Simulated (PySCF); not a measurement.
A side-by-side comparison of computed properties.

First species: C6H5NO2.
InChI=1S/C6H5NO2/c7-3-5-1-2-6(5)9-4-8/h1,4,6H,2H2/t6-/m0/s1

Second species: C6H7N2 (charge +1).
Bonds: C1–C2 (triple), C2–C3, C3–N4, N4–C5 (aromatic), C5–C6 (aromatic), C6–N7 (aromatic), N7–C8 (aromatic), N4–C8 (aromatic). Hydrogens: H9 on C1; H10, H11 on C3; H12 on C5; H13 on C6; H14 on N7; H15 on C8.

Levels: PBE0/def2-SVPD for HOMO energy, LUMO energy, HOMO–LUMO gap, static isotropic polarisability and electronic spatial extent ⟨r²⟩ about the centre of nuclear charge; TDDFT PBE0/def2-SVPD for lowest singlet excitation; TDA PBE0/def2-SVPD for lowest triplet excitation (Tamm–Dancoff); GFN2-xTB for rotational constant A and rotational constant C. Geometries: GFN2-xTB. All species are isolated and taken at one optimised geometry, non-relativistic unless stated; the electronic structure was computed with PySCF and density fitting.

Dipoles, sizes and rotational constants follow the conformer. The torsions of the flexible species, by atom-mapped SMILES:
- `[N:1]#[C:2][C:3]1=[CH:4][CH2:5][C@@H:6]1[O:7][CH:8]=[O:9]`: C5–C6–O7–C8 132°, C6–O7–C8–O9 -1°
- `[CH:1]#[C:2][CH2:3][n+:4]1[cH:5][cH:6][nH:7][cH:8]1`: C2–C3–N4–C5 89°

Q: Which has the higher rotational constant C?

A: The second: 1.288 GHz against 0.913 GHz, a difference of 0.375 GHz.

Q: Which of the two has the higher HOMO energy, and by how much?

A: The first: -8.26 eV against -11.93 eV, a difference of 3.67 eV.

Q: Which of the two has the higher S1 energy, and by how much?

A: The first: 5.84 eV against 5.43 eV, a difference of 0.41 eV.

Q: Which has the higher static isotropic polarisability?

A: The first: 79.8 au against 72.2 au, a difference of 7.6 au.

Q: Which has the higher HOMO–LUMO gap?

A: The second: 6.47 eV against 6.37 eV, a difference of 0.10 eV.

Q: Which of the two has the higher rotational constant A, and by how much?

A: The second: 5.317 GHz against 2.400 GHz, a difference of 2.917 GHz.

Q: Which of the two has the higher T1 energy, and by how much?

A: The second: 4.49 eV against 3.54 eV, a difference of 0.95 eV.

Q: Which has the higher ⟨r²⟩?

A: The first: 1221 bohr² against 944 bohr², a difference of 277 bohr².

On the first: S1 lies 0.53 eV below the HOMO–LUMO gap; its leading configuration is HOMO→LUMO, weight 0.47, beside HOMO−2→LUMO, weight 0.36. The principal polarisabilities are 59.0, 84.5 and 95.9 au; their mean is the isotropic value.

On the second: The polarisability is 10.70 Å³ as a volume (1 au = 0.148185 Å³), or 1.29 au for each of the 56 electrons. The principal polarisabilities are 60.2, 67.4 and 89.2 au; their mean is the isotropic value.

Of two timed runs behind this (TDDFT PBE0/def2-SVPD; inputs of 14 to 15 atoms), the shorter took 34 s of wall time and the longer 1.7 min, on one thread of AMD EPYC 7R13 (where recorded). Some hosts were shared with other jobs.
